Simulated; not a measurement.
Reaction (substitution at a C–Si bond): `C[SiH2]CB(F)F` + `[NH2][SnH2][OH]` → `C[O][SnH2][NH2]` + `FB(F)C[SiH3]`

Calculated with an electronic-structure code (gas phase, PBE0-D4/def2-TZVP geometries, no zero-point term in ΔE). CCSD(T)/CBS is the MP2 limit (def2-TZVPP, def2-QZVPP) plus CCSD(T) − MP2 in def2-TZVPP, frozen cores. DFT in def2-TZVPP. Elements past krypton have def2 core potentials. For Sn outer-core shells are correlated without core-valence functions, which leaves a few kJ/mol of doubt a bond. Each species was taken in one conformer, which may not be the lowest.

```csv
level,ΔE (kJ/mol),difference from CCSD(T)/CBS
PBE-D4,95.7,-2.6
ωB97X-V,92.6,-5.7
B2PLYP,94.0,-4.3
PBE,95.1,-3.2
HF/def2-TZVPP,84.1,-14.2
SCS-MP2/def2-TZVPP,94.4,-3.9
CCSD/def2-TZVPP,94.4,-3.9
CCSD(T)/def2-TZVPP,95.0,-3.3
HF/CBS(def2),84.1,-14.2
MP2/CBS(def2),105.2,6.9
CCSD(T)/CBS,98.3,0
```

Largest T1 diagnostic among the species: 0.013.

In def2-TZVPP, CCSD(T) changes the Hartree–Fock value by +10.9 kJ/mol (the triples alone add +0.5 kJ/mol) and MP2 changes it by +17.8 kJ/mol.

CCSD(T)/CBS has its own doubt, a few kJ/mol and more with outer-core shells, so smaller differences from it don't rank the levels.

Wall times of runs on species here: PBE0-D4/def2-TZVP vibrational analysis (2 runs), 93 s to 2.2 min each. They ran on 2 to 4 threads of Arm Neoverse V1 or Arm Neoverse V2. Shared hosts; development build.
